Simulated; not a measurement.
A set of 12 reactions (substitution), with CCSD(T)/CBS values in kJ/mol:

| reaction | ΔE |
| --- | --- |
| `C[O][Ga]([OH])[OH]` + `[AlH2][NH][AlH2]` → `C[N]([AlH2])[AlH2]` + `[OH][Ga]([OH])[OH]` | -5.8 |
| `BCCCCl` + `OCO` → `BCOCO` + `CCCl` | 43.2 |
| `C/C(S)=C/O` + H–F → `C/C(F)=C\O` + H₂S | 52.5 |
| `CN(C)B[SiH3]` + `OC(=S)S` → `CSC(O)=S` + `CNB[SiH3]` | -17.5 |
| `[SH][GeH2][CH](Cl)Cl` + HI → `ClC(Cl)I` + `[SH][GeH3]` | 52.2 |
| `C[SiH](S)CF` + HCl → `C[SiH](S)CCl` + H–F | -45.8 |
| `CC(=O)C(=N)Br` + `O[SiH3]` → `CC(=O)O[SiH3]` + `N=CBr` | -21.1 |
| `C[CH2][In]([Cl])[Cl]` + `N=CBr` → `C/N=C\Br` + `[CH3][In]([Cl])[Cl]` | -7.8 |
| `C[S][Ge][S]C` + `O[SiH]([SiH3])S` → `CO[SiH]([SiH3])S` + `C[S][Ge][SH]` | 40.3 |
| `CN[SiH](F)Br` + `[OH][SnH2][OH]` → `C[O][SnH2][OH]` + `N[SiH](F)Br` | 27.5 |
| `OCBCl` + `N[SiH2]F` → `OCN[SiH2]F` + `BCl` | 49.9 |
| `OB/C=[N]/[GeH3]` + `BN` → `BN/C=[N]/[GeH3]` + `BO` | 23.0 |

Isolated molecules relaxed with PBE0-D4/def2-TZVP; ΔE leaves out vibrations. CBS: MP2 limit from def2 TZ/QZ plus the TZ coupled-cluster correction, frozen cores. This one scheme is used for every species. Double bonds are as drawn, so ΔE can hold a change between cis and trans. Functionals use def2-TZVPP. Elements past krypton have def2 core potentials. For Br, Ga, Ge, I, In, Sn outer-core shells are correlated without core-valence functions, which leaves a few kJ/mol of doubt a bond. Scalar relativity is left out up to krypton. Each species was taken in one conformer, which may not be the lowest.

Question: Give the mean, mean absolute and largest difference (level minus CCSD(T)/CBS, kJ/mol) for: PBE-D4, PBE0-D4, ωB97X-V, ωB97M-V, PBE, r2SCAN, PBE0, HF/def2-TZVPP, MP2/def2-TZVPP, CCSD/def2-TZVPP, CCSD(T)/def2-TZVPP, MP2/def2-QZVPP, SCS-MP2/def2-QZVPP, CCSD/CBS(def2). (Best estimate.)

Answer: the program gave:
```json
{"level": "PBE-D4", "mean": "-2.6", "mean absolute": "5.1", "largest": "-11.0"}
{"level": "PBE0-D4", "mean": "-2.0", "mean absolute": "3.8", "largest": "-9.2"}
{"level": "ωB97X-V", "mean": "-2.9", "mean absolute": "6.6", "largest": "-18.9"}
{"level": "ωB97M-V", "mean": "-1.7", "mean absolute": "4.7", "largest": "-16.5"}
{"level": "PBE", "mean": "-3.3", "mean absolute": "6.6", "largest": "-17.3"}
{"level": "r2SCAN", "mean": "-2.9", "mean absolute": "6.5", "largest": "-16.2"}
{"level": "PBE0", "mean": "-2.6", "mean absolute": "5.2", "largest": "-14.7"}
{"level": "HF/def2-TZVPP", "mean": "-5.7", "mean absolute": "13.9", "largest": "-33.7"}
{"level": "MP2/def2-TZVPP", "mean": "0.5", "mean absolute": "3.6", "largest": "9.8"}
{"level": "CCSD/def2-TZVPP", "mean": "-0.7", "mean absolute": "5.2", "largest": "-12.2"}
{"level": "CCSD(T)/def2-TZVPP", "mean": "-0.6", "mean absolute": "3.6", "largest": "-7.8"}
{"level": "MP2/def2-QZVPP", "mean": "0.7", "mean absolute": "4.6", "largest": "14.5"}
{"level": "SCS-MP2/def2-QZVPP", "mean": "-0.7", "mean absolute": "1.6", "largest": "-4.1"}
{"level": "CCSD/CBS(def2)", "mean": "-0.1", "mean absolute": "1.8", "largest": "-4.4"}
```

The largest T1 diagnostic in the set is 0.017, for `OC(=S)S` (customary mark 0.02).

CCSD(T)/CBS is a level of theory with its own doubt, and the functionals carry their triple-zeta basis error, so these figures describe this set and don't rank the functionals.

Wall times of runs on species here (2 to 15 atoms): PBE-D4/def2-TZVPP single point (46 runs), 0.2 to 14 s each on 2 to 4 threads, plus one NVIDIA H100 GPU for one of the runs; wB97X-V/def2-TZVPP single point (46 runs), 0.4 to 33 s each on 2 to 4 threads, plus one NVIDIA H100 GPU for one of the runs; CCSD(T)/def2-QZVPP single point (12 runs), 0.75 to 37 s each on 2 threads, plus one NVIDIA H100 GPU for 5 of the runs; wB97M-V/def2-TZVPP single point (46 runs), 0.55 to 39 s each on 2 to 4 threads, plus one NVIDIA H100 GPU for one of the runs; PBE0-D4/def2-TZVP relaxation (46 runs), 0.6 s to 4.1 min each on 2 to 4 threads, plus one NVIDIA H100 GPU for 5 of the runs; PBE0-D4/def2-TZVP vibrational analysis (31 runs), 1.2 s to 11 min each on 2 to 4 threads, plus one NVIDIA H100 GPU for 2 of the runs. They ran on various AMD EPYC, Arm Neoverse and Intel Xeon processors (where recorded). Some hosts and some GPUs were shared, so the times are rough. The program was a development build.
